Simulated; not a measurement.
Basis sets compared for trans-V(NHMe2)2Cl4 (C4H14Cl4N2V). Charge 0, multiplicity 2. Geometry r2SCAN-D4/def2-SVP. The program on 2 threads of AMD EPYC 7R13 on a shared host and a share (18 GiB) of an NVIDIA H100 80GB HBM3; times are rough, and most runs start from earlier orbitals.

Cartesian coordinates in Å:
```
C 3.010 0.358 0.750
C 1.496 1.412 2.348
C -1.492 -1.432 -2.338
C -3.008 -0.343 -0.766
Cl -1.039 2.026 0.087
Cl 1.040 -2.019 -0.075
Cl -0.946 -0.612 1.980
Cl 0.932 0.615 -1.980
N 1.694 0.989 0.951
N -1.697 -0.987 -0.949
V -0.002 0.002 0.002
H 1.658 1.828 0.363
H 3.136 0.112 -0.312
H 3.057 -0.572 1.332
H 3.815 1.038 1.078
H 2.318 2.077 2.667
H 0.535 1.934 2.436
H 1.473 0.525 2.994
H -1.671 -1.818 -0.349
H -0.533 -1.958 -2.413
H -1.461 -0.554 -2.997
H -2.315 -2.098 -2.652
H -3.817 -1.019 -1.094
H -3.141 -0.085 0.292
H -3.042 0.582 -1.357
```

Single mean-field runs in def2-TZVP are fitted with def2-universal-jkfit.

Binding counts from free atoms (C triplet, Cl doublet, N quartet, V quartet, H doublet) in the same basis, without a counterpoise term.

```csv
level,functions,energy (Eh),HOMO (eV),LUMO (eV),binding per atom (eV),wall time
PBE-D4/def2-SVP,257,-3053.2043,-5.04,-4.78,–,3.3 s
PBE0-D4/def2-SVP,257,-3053.3867,-7.36,-4.20,3.78,6 s
```

Task: Estimate the rows for PBE-D4/def2-TZVP (with forces), PBE0-D4/def2-TZVP.

Result: 
| level | functions | energy (Eh) | HOMO (eV) | LUMO (eV) | binding per atom (eV) | wall time |
| --- | --- | --- | --- | --- | --- | --- |
| PBE-D4/def2-TZVP (with forces) | 463 | -3054.2608 | -5.20 | -4.95 | – | 4.7 s |
| PBE0-D4/def2-TZVP | 463 | -3054.4280 | -7.55 | -4.22 | – | 4.7 s |
